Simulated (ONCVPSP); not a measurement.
Ag: ONCV pseudisation with PBE, scalar-relativistic reference atom.

| Item | Value |
| --- | --- |
| Element | silver (Ag) |
| Generator | ONCVPSP 4.0.1 |
| Type | optimised norm-conserving Vanderbilt (ONCV) |
| Functional | PBE |
| Relativity | scalar-relativistic |
| Frozen core | [Ar] 3d10 4s2 |
| Valence charge | 17 |
| Reference configuration | 4p6 4d10 5s1 |
| Partial waves | 5s: rc 2.10 bohr, ncon 5, nbas 8, qcut 3.3 1/bohr, 2 projectors, debl 2.6 Ha; 4p: rc 1.55 bohr, ncon 4, nbas 9, qcut 9.7 1/bohr, 2 projectors, debl 3.5 Ha; 4d: rc 1.70 bohr, ncon 4, nbas 9, qcut 9 1/bohr, 2 projectors, debl 2 Ha |
| Local potential | polynomial inside 1.20 bohr (lpopt 5, dvloc0 0 Ha) |
| Core correction | none |

All-electron outer shells of the reference configuration (PBE, scalar-relativistic, ld1.x):

```tsv
shell	level (eV)	outermost node (bohr)	outermost maximum (bohr)
4s	-95.05	0.44	0.82
4p	-58.57	0.44	0.87
4d	-7.44	0.43	1.04
5s	-4.40	1.11	2.49
```

(1) Estimate the cutoffs (Ha) at which the residual kinetic energy of the hardest occupied pseudo-wave falls to 1 and 0.1 mHa per electron.

(2) What does a ghost test show?

Answers

(1) 29 Ha and 34 Ha.

(2) Ghosts flagged at negative energy: s at -74.0 eV; GHOST(+) flagged for s at 231.7 eV. A true bound ghost makes a file unfit for plane-wave use.

Its largest configuration-test error is +38 meV (4p6 4d8 5s0). 1 of 4 tests not solved or not reliable.

The ONCVPSP run behind this took 3 s (wall time) on one thread (processor not recorded).
